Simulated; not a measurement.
Saddle point of C$_{2}$H$_{7}$FGe, closed shell (CH₃FGe ([CH3][Ge][F]) + CH₄ → C₂H₆Ge ([CH3][Ge][CH3]) + HF; bonds formed: Ge1–C5, F2–H3; bonds broken: Ge1–F2, H3–C5), PBE0-D4/def2-TZVP structure:

```
11
angstrom
Ge -1.0456 -0.2362 0.7972
F -0.1584 -1.9880 0.0421
H -0.2643 -1.1370 -0.6916
C 0.7171 0.4480 1.4233
C -0.6157 0.1060 -1.3219
H 0.9258 0.0393 2.4156
H 0.6579 1.5372 1.5250
H 1.5433 0.1987 0.7559
H -0.6166 1.1794 -1.0968
H 0.3213 -0.0395 -1.8791
H -1.4647 -0.1080 -1.9697
```

Energies are electronic, without zero-point energy. Barriers and step energies count from the start structure reached by relaxing down the imaginary mode; all methods use the PBE0-D4 structures, on which another method's saddle can fall below an end. Basis: def2-TZVPP, with def2-QZVPP for the basis limit; cores frozen in the correlated methods. Filled d shells of the heavier atoms are correlated. The def2 sets are not built for correlating such inner shells, so the correlated values are less sure here. B3LYP uses VWN-RPA correlation. Extrapolation: Hartree–Fock as exp(−7.88 √X), correlation as X^−2.97.

```tsv
method	barrier (kcal/mol)	step energy (kcal/mol)
SPW92	25.12	26.72
PBE-D4	34.09	30.24
BLYP-D4	40.19	33.56
r2SCAN-D4	36.80	31.10
B97M-V	?	33.32
PBE0-D4	37.06	29.40
B3LYP-D4	41.99	32.79
r2SCAN0-D4	38.76	30.03
BHLYP-D4	46.07	32.57
CAM-B3LYP-D4	42.25	32.95
wB97X-V	41.52	31.74
wB97M-V	?	30.62
B2PLYP	?	32.25
PBE-QIDH	39.07	28.93
RPA on PBE	41.05	29.68
HF	57.94	35.14
MP2	39.15	28.59
CCSD	43.84	29.57
CCSD(T)	41.21	29.07
```

**Question.** Fill in the withheld barriers. (To be estimated.)

**Answer.** The calculation gives: wB97M-V 40.30; B97M-V 42.92; B2PLYP 42.25 kcal/mol. Each is the energy of the saddle less that of the start structure, by the same method.

For comparison, the barrier by CCSD(T) at an estimated basis limit (MP2 extrapolated from triple and quadruple zeta, plus CCSD(T) − MP2 in triple zeta) is 41.44 kcal/mol.

T1 diagnostic: at most 0.013.

Labels in which every atom is bracketed show which atoms are joined, not bond orders.

For scale, one of the runs: CCSD(T)/def2-TZVPP, 239 basis functions, launched by `dft run in.yaml --threads 8 --pin off --events-out ev --progress --plain --max-ram 19148MiB`. The run took 86 s on 8 CPU threads of an Arm Neoverse V1 (shared host), with 4.8 GiB of host memory at its peak.
